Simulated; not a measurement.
Reactions of BH9OSi3 (`B[SiH]([SiH3])O[SiH3]`).

Isolated molecules relaxed with PBE0-D4/def2-TZVP; ΔE leaves out vibrations. CCSD(T)/CBS is the MP2 limit (def2-TZVPP, def2-QZVPP) plus CCSD(T) − MP2 in def2-TZVPP, frozen cores. This one scheme is used for every species. DFT in def2-TZVPP. Elements past krypton have def2 core potentials. For Ge, I, Sb outer-core shells are correlated without core-valence functions, which leaves a few kJ/mol of doubt a bond. Scalar relativity is left out up to krypton. One conformer a species, not always the lowest.

```tsv
reaction	CCSD(T)/CBS(def2) (kJ/mol)
`B[SiH]([SiH3])O[SiH3]` + `[NH2][SbH][OH]` → `[OH][SbH][NH][SiH3]` + `B[SiH](O)[SiH3]`	42
`B[SiH]([SiH3])O[SiH3]` + `[SH][GeH3]` → `[SiH3][S][GeH3]` + `B[SiH](O)[SiH3]`	?
`B[SiH]([SiH3])O[SiH3]` + `C[SiH](C)C` → `B[Si](C)(C)C` + `[SiH3]O[SiH2][SiH3]`	?
`B[SiH]([SiH3])O[SiH3]` + `CO[SiH2]S` → `CO[SiH2]S[SiH3]` + `B[SiH](O)[SiH3]`	?
`B[SiH]([SiH3])O[SiH3]` + `[SiH3]I` → `[SiH3][SiH2]I` + `B[SiH](O)[SiH3]`	98
`B[SiH]([SiH3])O[SiH3]` + `CS[Si]O` → `CS[Si]O[SiH3]` + `B[SiH](O)[SiH3]`	13
`B[SiH]([SiH3])O[SiH3]` + `N=C([SiH3])S` → `BSC(=N)[SiH3]` + `[SiH3]O[SiH2][SiH3]`	-117
`B[SiH]([SiH3])O[SiH3]` + `CB(N)[SiH3]` → `BCB(N)[SiH3]` + `[SiH3]O[SiH2][SiH3]`	-35
`B[SiH]([SiH3])O[SiH3]` + `OB[SiH2][AlH2]` → `BOB[SiH2][AlH2]` + `[SiH3]O[SiH2][SiH3]`	-132
`B[SiH]([SiH3])O[SiH3]` + `BNCC=C` → `BN(B)CC=C` + `[SiH3]O[SiH2][SiH3]`	-118
```

(1) Fill in the missing values. (Best estimate.)

Largest T1 diagnostic: 0.017, for `BOB[SiH2][AlH2]`.

Answers

(1) The calculation gave: `B[SiH]([SiH3])O[SiH3]` + `[SH][GeH3]` → `[SiH3][S][GeH3]` + `B[SiH](O)[SiH3]`: +40.7 kJ/mol; `B[SiH]([SiH3])O[SiH3]` + `C[SiH](C)C` → `B[Si](C)(C)C` + `[SiH3]O[SiH2][SiH3]`: +12.8 kJ/mol; `B[SiH]([SiH3])O[SiH3]` + `CO[SiH2]S` → `CO[SiH2]S[SiH3]` + `B[SiH](O)[SiH3]`: +35.1 kJ/mol.

Wall-clock times of runs on species here (5 to 16 atoms): PBE0-D4/def2-TZVPP single point (23 runs), 1.4 to 5.5 s each on 2 to 4 threads; PBE0-D4/def2-TZVP vibrational analysis (19 runs), 33 s to 4.7 min each on 2 to 4 threads, plus one NVIDIA H100 GPU for one of the runs. They ran on various AMD EPYC, Arm Neoverse and Intel Xeon processors (where recorded). Some hosts and some GPUs were shared with other jobs. The program was a development build.
